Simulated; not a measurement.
Basis-set extrapolation for C$_{2}$H$_{8}$BFSi (`CB(F)C[SiH3]`) (PBE0-D4/def2-TZVP geometry, frozen core, the Gaussian-basis code of the program). Multiplicity 1, RHF reference.

```
                      def2-TZVPP   def2-QZVPP
                 HF  -493.628283  -493.646629
    MP2 correlation    -0.826960    -0.888676
CCSD(T) correlation    -0.910600      not run
```

Energies in hartree. Use E(X) = E(∞) + A·exp(−7.88·√X) for Hartree–Fock and E(X) = E(∞) + B·X^(−2.97) for correlation, with X = 3 and 4, and add CCSD(T) minus MP2 of the smaller set to the MP2 limit.

**Question.** What is the CCSD(T) energy at the basis-set limit?

**Answer.** HF limit: -493.646629 + (-0.018346) × 0.13774 = -493.64916. MP2 limit: -0.888676 + (-0.061716) × 0.74074 = -0.93439. Higher-order term: -0.910600 − (-0.826960) = -0.08364. Total: -494.66719 hartree, 80.5 kcal/mol below CCSD(T)/def2-TZVPP.

Wall times of runs on this molecule (13 atoms): PBE0-D4/def2-TZVPP single point, 1.7 s; PBE0-D4/def2-TZVP vibrational analysis, 99 s. They ran on 4 threads of Intel Xeon 6975P-C. The hosts were shared, so the times are rough. The program was a development build.
